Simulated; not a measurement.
Reaction (substitution at a C–C bond): `CCC(F)(F)F` + `O=CO` → `O=COC(F)(F)F` + `CC`

Computed with an electronic-structure code on PBE0-D4/def2-TZVP structures; ΔE is electronic, products minus reactants. CCSD(T)/CBS is the MP2 limit (def2-TZVPP, def2-QZVPP) plus CCSD(T) − MP2 in def2-TZVPP, frozen cores. This one scheme is used for every species. Functionals use def2-TZVPP. B3LYP here is the variant with VWN-RPA as its local correlation; programs differ in this. HSE06 is defined as in plane-wave codes. Each species was taken in one conformer, which may not be the lowest.

```json
{"level": "LDA (SPW92)", "ΔE (kcal/mol)": "13.2", "difference from CCSD(T)/CBS": "-0.7"}
{"level": "PBE-D4", "ΔE (kcal/mol)": "13.1", "difference from CCSD(T)/CBS": "-0.8"}
{"level": "revPBE-D4", "ΔE (kcal/mol)": "12.6", "difference from CCSD(T)/CBS": "-1.3"}
{"level": "BLYP-D4", "ΔE (kcal/mol)": "12.8", "difference from CCSD(T)/CBS": "-1.1"}
{"level": "r2SCAN-D4", "ΔE (kcal/mol)": "12.0", "difference from CCSD(T)/CBS": "-1.9"}
{"level": "B97M-V", "ΔE (kcal/mol)": "11.5", "difference from CCSD(T)/CBS": "-2.4"}
{"level": "PBE0-D4", "ΔE (kcal/mol)": "12.9", "difference from CCSD(T)/CBS": "-1.0"}
{"level": "B3LYP-D4", "ΔE (kcal/mol)": "12.7", "difference from CCSD(T)/CBS": "-1.2"}
{"level": "r2SCANh-D4", "ΔE (kcal/mol)": "12.1", "difference from CCSD(T)/CBS": "-1.8"}
{"level": "r2SCAN0-D4", "ΔE (kcal/mol)": "12.2", "difference from CCSD(T)/CBS": "-1.7"}
{"level": "HSE06-D4", "ΔE (kcal/mol)": "12.9", "difference from CCSD(T)/CBS": "-1.0"}
{"level": "BHLYP-D4", "ΔE (kcal/mol)": "12.4", "difference from CCSD(T)/CBS": "-1.5"}
{"level": "CAM-B3LYP-D4", "ΔE (kcal/mol)": "12.8", "difference from CCSD(T)/CBS": "-1.1"}
{"level": "ωB97X-V", "ΔE (kcal/mol)": "12.6", "difference from CCSD(T)/CBS": "-1.3"}
{"level": "ωB97M-V", "ΔE (kcal/mol)": "12.8", "difference from CCSD(T)/CBS": "-1.1"}
{"level": "B2PLYP", "ΔE (kcal/mol)": "12.9", "difference from CCSD(T)/CBS": "-1.0"}
{"level": "BLYP", "ΔE (kcal/mol)": "12.8", "difference from CCSD(T)/CBS": "-1.1"}
{"level": "r2SCAN", "ΔE (kcal/mol)": "12.0", "difference from CCSD(T)/CBS": "-1.9"}
{"level": "PBE0", "ΔE (kcal/mol)": "12.9", "difference from CCSD(T)/CBS": "-1.0"}
{"level": "r2SCANh", "ΔE (kcal/mol)": "12.1", "difference from CCSD(T)/CBS": "-1.8"}
{"level": "r2SCAN0", "ΔE (kcal/mol)": "12.2", "difference from CCSD(T)/CBS": "-1.7"}
{"level": "HSE06", "ΔE (kcal/mol)": "12.8", "difference from CCSD(T)/CBS": "-1.1"}
{"level": "BHLYP", "ΔE (kcal/mol)": "12.3", "difference from CCSD(T)/CBS": "-1.6"}
{"level": "CAM-B3LYP", "ΔE (kcal/mol)": "12.7", "difference from CCSD(T)/CBS": "-1.2"}
{"level": "LC-ωPBE", "ΔE (kcal/mol)": "13.3", "difference from CCSD(T)/CBS": "-0.6"}
{"level": "RPA@PBE/def2-TZVPP", "ΔE (kcal/mol)": "12.3", "difference from CCSD(T)/CBS": "-1.6"}
{"level": "HF/def2-SVP", "ΔE (kcal/mol)": "9.1", "difference from CCSD(T)/CBS": "-4.8"}
{"level": "MP2/def2-SVP", "ΔE (kcal/mol)": "10.2", "difference from CCSD(T)/CBS": "-3.7"}
{"level": "CCSD/def2-SVP", "ΔE (kcal/mol)": "9.8", "difference from CCSD(T)/CBS": "-4.1"}
{"level": "HF/def2-TZVPP", "ΔE (kcal/mol)": "10.6", "difference from CCSD(T)/CBS": "-3.3"}
{"level": "MP2/def2-TZVPP", "ΔE (kcal/mol)": "13.4", "difference from CCSD(T)/CBS": "-0.5"}
{"level": "SCS-MP2/def2-TZVPP", "ΔE (kcal/mol)": "12.8", "difference from CCSD(T)/CBS": "-1.1"}
{"level": "CCSD/def2-TZVPP", "ΔE (kcal/mol)": "12.6", "difference from CCSD(T)/CBS": "-1.3"}
{"level": "CCSD(T)/def2-TZVPP", "ΔE (kcal/mol)": "12.6", "difference from CCSD(T)/CBS": "-1.3"}
{"level": "HF/def2-QZVPP", "ΔE (kcal/mol)": "10.5", "difference from CCSD(T)/CBS": "-3.4"}
{"level": "MP2/def2-QZVPP", "ΔE (kcal/mol)": "14.1", "difference from CCSD(T)/CBS": "0.2"}
{"level": "SCS-MP2/def2-QZVPP", "ΔE (kcal/mol)": "13.5", "difference from CCSD(T)/CBS": "-0.4"}
{"level": "HF/CBS(def2)", "ΔE (kcal/mol)": "10.5", "difference from CCSD(T)/CBS": "-3.4"}
{"level": "MP2/CBS(def2)", "ΔE (kcal/mol)": "14.7", "difference from CCSD(T)/CBS": "0.8"}
{"level": "CCSD/CBS(def2)", "ΔE (kcal/mol)": "13.9", "difference from CCSD(T)/CBS": "0.0"}
{"level": "CCSD(T)/CBS", "ΔE (kcal/mol)": "13.9", "difference from CCSD(T)/CBS": "0"}
```

Largest T1 diagnostic among the species: 0.016.

At CCSD(T), def2-SVP lies −4.2 kcal/mol from the extrapolated value and def2-TZVPP −1.3 kcal/mol. Leaving LDA and LC-ωPBE aside and taking each functional with its dispersion term where it has one, the values spread over 1.6 kcal/mol, from B97M-V to PBE-D4. In def2-TZVPP, CCSD(T) changes the Hartree–Fock value by +2.0 kcal/mol (the triples alone add −0.0 kcal/mol) and MP2 changes it by +2.9 kcal/mol.

CCSD(T)/CBS has its own doubt, a few kJ/mol and more with outer-core shells, so smaller differences from it don't rank the levels.

Wall times of runs on species here (5 to 11 atoms): revPBE-D4/def2-TZVPP single point (4 runs), 0.6 to 3.3 s each on 2 to 4 threads; BHLYP-D4/def2-TZVPP single point (4 runs), 0.65 to 4.1 s each on 2 to 4 threads; r2SCAN-D4/def2-TZVPP single point (4 runs), 1.1 to 7 s each on 2 to 4 threads; LC-wPBE/def2-TZVPP single point (2 runs), 1.6 to 3.3 s each on 2 threads; MP2/def2-QZVPP single point (2 runs), 4 to 7.5 s each on 2 to 4 threads, plus one NVIDIA H100 GPU for one of the runs; CCSD(T)/def2-QZVPP single point (2 runs), 4.8 to 8 min each on 2 threads. They ran on various AMD EPYC processors (where recorded). Some hosts and some GPUs were shared, and the program was a development build.
